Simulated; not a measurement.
La4+, 53 electrons, occupied as [Kr] 4d10 5s2 5p5.

Method: scalar-relativistic Kohn-Sham, PBEsol, spin-polarised, spherical densities, finite nucleus; open shells are filled with parallel spins first (spin-orbit coupling, left out, can overturn this in heavy ions); Fermi nuclear charge, rms radius 4.855 fm; computed with a radial shooting solver on a logarithmic mesh with Libxc functionals.

Energy parts (eV):
part                      energy
total                 -230928.26
kinetic                244236.07
electron-nucleus      -556938.34
Hartree                 87179.89
exchange-correlation    -5405.88

Orbitals (lengths in bohr, moments of r in powers of bohr; <r^-3> diverges for s and p1/2):
orbital  occ.  eigenvalue (eV)      <r^4>  <r^-3>      <r^2>
1s up       1        -38768.98  1.920e-06       -  0.0008543
1s down     1        -38768.91  1.920e-06       -  0.0008543
2s up       1        -6204.425  0.0003190       -    0.01363
2s down     1        -6204.387  0.0003190       -    0.01363
2p up       3        -5565.998  0.0002327    7483    0.01085
2p down     3        -5565.938  0.0002327    7483    0.01085
3s up       1        -1356.899    0.01310       -    0.09302
3s down     1        -1356.839    0.01310       -    0.09301
3p up       3        -1153.000    0.01369    1484    0.09303
3p down     3        -1152.932    0.01369    1484    0.09302
3d up       5        -859.7413    0.01146   203.8    0.07974
3d down     5        -859.6762    0.01146   203.8    0.07973
4s up       1        -303.9982     0.3386       -     0.4825
4s down     1        -303.8707     0.3383       -     0.4824
4p up       3        -237.6218     0.4449   318.0     0.5455
4p down     3        -237.4882     0.4439   318.0     0.5451
4d up       5        -141.5378     0.7517   35.72     0.6805
4d down     5        -141.3608     0.7464   35.77     0.6787
5s up       1         -75.0211      9.360       -      2.561
5s down     1         -74.1419      9.371       -      2.559
5p up       3         -57.4835      15.34   53.08      3.253
5p down     2         -56.5814      15.52   53.10      3.265

The highest occupied level is 5p down at -56.581 eV. The density falls to 0.001 e/bohr^3 at r = 3.34 bohr.

Time and hardware: the run behind this took 0.22 s of wall time on one thread (processor not recorded).
